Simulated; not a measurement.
Reaction (substitution at a C–Si bond): `C=C[Si](N)(N)Cl` + `N=C[SeH]` → `C=C/N=C\[SeH]` + `N[SiH](N)Cl`

Computed with an electronic-structure code on PBE0-D4/def2-TZVP structures; ΔE is electronic, products minus reactants. CBS: MP2 limit from def2 TZ/QZ plus the TZ coupled-cluster correction, frozen cores. Functionals use def2-TZVPP. For Se outer-core shells are correlated without core-valence functions, which leaves a few kJ/mol of doubt a bond. Scalar relativity is left out up to krypton. Each species was taken in one conformer, which may not be the lowest.

CCSD(T)/CBS gives +36.0 kJ/mol.

**Question.** Another level gave +38.9 kJ/mol. Which?
A. PBE0/def2-TZVPP
B. SCS-MP2/def2-TZVPP
C. ωB97M-V/def2-TZVPP
D. PBE-D4/def2-TZVPP

**Answer.** C. ωB97M-V 38.9, PBE0 28.6, PBE-D4 23.8, SCS-MP2/def2-TZVPP 33.5 kJ/mol.

Largest T1 diagnostic among the species: 0.013.

From PBE to PBE0 (25 % exact exchange), in def2-TZVPP and without D4, ΔE moves by +6.1 kJ/mol. In def2-TZVPP, CCSD(T) changes the Hartree–Fock value by −4.8 kJ/mol (the triples alone add −2.9 kJ/mol) and MP2 changes it by −8.4 kJ/mol.

CCSD(T)/CBS has its own doubt, a few kJ/mol and more with outer-core shells, so smaller differences from it don't rank the levels.

Wall-clock times of runs on species here: PBE0-D4/def2-TZVP vibrational analysis (2 runs), 45 s to 2.4 min each. They ran on 2 threads of Arm Neoverse V2 (where recorded). Some shared hosts; development build.
